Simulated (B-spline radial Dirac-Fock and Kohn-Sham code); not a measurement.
Method: Dirac-Fock orbitals of the configuration average with a finite nucleus. Computed with a B-spline atomic structure program.

**Question.** This computed X-ray form factor belongs to an atom or ion in its tabulated ground configuration. Which?

| sin θ/λ (Å⁻¹) | f₀ |
| --- | --- |
| 0.13 | 13.970 |
| 0.3 | 13.843 |
| 0.37 | 13.762 |
| 0.46 | 13.635 |
| 1.05 | 12.286 |
| 1.28 | 11.600 |
| 1.58 | 10.663 |
| 3.59 | 6.083 |
| 4.41 | 5.052 |

**Answer.** Tm⁵⁵⁺, with 14 electrons in [Ne] 3s2 3p2. f₀ tends to the number of electrons as s goes to zero, which the first rows give only roughly, and the rate of fall reflects the nuclear charge, 69.

**Question.** This computed X-ray form factor belongs to an atom or ion in its tabulated ground configuration. Which?

```
sin θ/λ (Å⁻¹)      f₀
          0.1  43.878
         0.12  43.825
         0.14  43.762
         0.16  43.689
         0.25  43.247
         0.41  42.021
         0.76  37.770
         1.21  30.788
         1.66  24.311
```

**Answer.** No⁵⁸⁺, with 44 electrons in [Kr] 4d8. f₀ tends to the number of electrons as s goes to zero, which the first rows give only roughly, and the rate of fall reflects the nuclear charge, 102.

**Question.** This computed X-ray form factor belongs to an atom or ion in its tabulated ground configuration. Which?

```csv
sin θ/λ (Å⁻¹),f₀
0.1,37.826
0.2,37.311
0.3,36.481
0.5,34.041
1.1,24.379
1.2,22.915
1.8,16.428
2.5,11.947
6,4.219
```

**Answer.** Pt⁴⁰⁺, with 38 electrons in [Kr] 4d2. f₀ tends to the number of electrons as s goes to zero, which the first rows give only roughly, and the rate of fall reflects the nuclear charge, 78.

**Question.** This computed X-ray form factor belongs to an atom or ion in its tabulated ground configuration. Which?

| sin θ/λ (Å⁻¹) | f₀ |
| --- | --- |
| 0.09 | 10.996 |
| 0.18 | 10.985 |
| 0.29 | 10.961 |
| 0.37 | 10.937 |
| 0.98 | 10.578 |
| 1.25 | 10.332 |
| 1.6 | 9.953 |
| 3.33 | 7.676 |
| 4.25 | 6.513 |

**Answer.** Po⁷³⁺, with 11 electrons in [Ne] 3s1. f₀ tends to the number of electrons as s goes to zero, which the first rows give only roughly, and the rate of fall reflects the nuclear charge, 84.

**Question.** This computed X-ray form factor belongs to an atom or ion in its tabulated ground configuration. Which?

```csv
sin θ/λ (Å⁻¹),f₀
0.2,75.937
0.25,73.049
0.45,60.449
0.7,47.536
0.9,39.997
2,18.644
3,12.750
5,6.806
6,5.387
```

**Answer.** Am¹³⁺, with 82 electrons in [Xe] 4f14 5d10 6s2 6p2. f₀ tends to the number of electrons as s goes to zero, which the first rows give only roughly, and the rate of fall reflects the nuclear charge, 95.
